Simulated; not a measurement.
Reactions of `[OH][Al]([SiH3])[Cl]`.

Program: an electronic-structure code. Geometries: PBE0-D4/def2-TZVP. ΔE: electronic, gas phase. CBS: MP2 limit from def2 TZ/QZ plus the TZ coupled-cluster correction, frozen cores. This one scheme is used for every species. Functionals use def2-TZVPP. B3LYP here is the variant with VWN-RPA as its local correlation; programs differ in this. Elements past krypton have def2 core potentials. For Br, Ge, I, Sn outer-core shells are correlated without core-valence functions, which leaves a few kJ/mol of doubt a bond. Scalar relativity is left out up to krypton. Each species was taken in one conformer, which may not be the lowest.

```tsv
reaction	CCSD(T)/CBS(def2) (kJ/mol)
`[OH][Al]([SiH3])[Cl]` + `FCO[SiH2]Br` → `[OH][Al]([Cl])[Br]` + `FCO[SiH2][SiH3]`	-33
`[OH][Al]([SiH3])[Cl]` + `N[SiH](O)S` → `N[SiH]([SiH3])S` + `[OH][Al]([OH])[Cl]`	-7
`[OH][Al]([SiH3])[Cl]` + `C#CCC` → `C#C[SiH3]` + `C[CH2][Al]([OH])[Cl]`	-37
`[OH][Al]([SiH3])[Cl]` + `O[SiH2]N[SiH2]Cl` → `[OH][Al]([Cl])[SiH2]Cl` + `O[SiH2]N[SiH3]`	27
`[OH][Al]([SiH3])[Cl]` + `O[SiH3]` → `[OH][Al]([Cl])[O][SiH3]` + SiH₄	?
`[OH][Al]([SiH3])[Cl]` + H₂O → `[OH][Al]([OH])[SiH3]` + HCl	34
`[OH][Al]([SiH3])[Cl]` + `N[SiH2][O][GeH3]` → `N[SiH2][Al]([OH])[Cl]` + `[SiH3][O][GeH3]`	37
`[OH][Al]([SiH3])[Cl]` + `C=NC(=C)C` → `C=[N][Al]([OH])[SiH3]` + `C=C(C)Cl`	?
`[OH][Al]([SiH3])[Cl]` + `[SnH3][I]` → `[SiH3][Al]([Cl])[SnH3]` + `OI`	360
`[OH][Al]([SiH3])[Cl]` + H₂ → `[SiH3][AlH][Cl]` + H₂O	?
```

Question: Fill in the missing values. (Estimate.)

Answer: the program gave: `[OH][Al]([SiH3])[Cl]` + `O[SiH3]` → `[OH][Al]([Cl])[O][SiH3]` + SiH₄: -145.1 kJ/mol; `[OH][Al]([SiH3])[Cl]` + `C=NC(=C)C` → `C=[N][Al]([OH])[SiH3]` + `C=C(C)Cl`: +119.9 kJ/mol; `[OH][Al]([SiH3])[Cl]` + H₂ → `[SiH3][AlH][Cl]` + H₂O: +125.9 kJ/mol.

Largest T1 diagnostic: 0.014, for `C=[N][Al]([OH])[SiH3]`.

Wall times of runs on species here (2 to 12 atoms): PBE0-D4/def2-TZVPP single point (30 runs), 0.05 to 6 s each on 2 to 4 threads; PBE0-D4/def2-TZVP relaxation (30 runs), 0.15 s to 2.2 min each on 2 to 4 threads; CCSD(T)/def2-TZVPP single point (30 runs), 0.1 s to 4 min each on 2 to 4 threads, plus one NVIDIA H100 GPU for one of the runs; PBE0-D4/def2-TZVP vibrational analysis (22 runs), 0.15 s to 2.7 min each on 2 to 4 threads. They ran on various Arm Neoverse and Intel Xeon processors (where recorded). Some hosts and some GPUs were shared with other jobs. The program was a development build.
